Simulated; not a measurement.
Valence configurations of Ds I (all share [Rn]). Method: scalar-relativistic Kohn-Sham, SCAN, spin-polarised, spherical densities, finite nucleus; open shells are filled with parallel spins first (spin-orbit coupling, left out, can overturn this in heavy ions); meta-GGA in the generalised Kohn-Sham scheme; Fermi nuclear charge, rms radius 6.05 fm (estimated from 0.836 A^(1/3) + 0.57 fm); computed with a radial shooting solver on a logarithmic mesh with Libxc functionals. Energies are relative to 5f14 6d9 7s1; eigenvalues in eV for spin up.

valence               E (eV)  moment (Bohr magnetons)    e(5f)    e(6d)   e(7p)    e(7s)
5f14 6d8 7s2          -2.331                        2  -57.722   -7.236       -   -8.959
5f14 6d9 7s1           0.000                        2  -56.066   -6.188       -   -8.520
5f14 6d7 7s2 7p1       3.625                        4  -61.765  -10.591  -2.686  -11.435
5f14 6d9 7s0.5 7p0.5   3.884                        2  -57.248   -7.314  -1.682   -9.710
5f14 6d8 7s1 7p1       4.916                        4  -59.913   -9.421  -2.612  -10.919
5f13.5 6d9.5 7s1      25.831                        2  -59.254   -6.479       -   -8.525
5f13 6d9 7s2          51.197                        2  -64.312   -8.035       -   -9.028
5f13 6d10 7s1         52.801                        2  -62.420   -6.737       -   -8.525
5f13 6d9 7s1 7p1      58.918                        4  -66.528  -10.224  -2.585  -11.077
5f12.5 6d9 7s1.5 7p1  87.542                        4  -70.902  -11.335  -2.608  -11.438

A standard periodic table (an extrapolation for this element) lists [Rn] 5f14 6d9 7s1 as the ground configuration; this level of theory puts 5f14 6d8 7s2 lower, by 2.331 eV. The energies are those of spherical high-spin densities, not of single terms.

Time and hardware: 10 timed runs behind this took 0.31 to 0.33 s of wall time each (median 0.32 s), on one thread (processor not recorded).
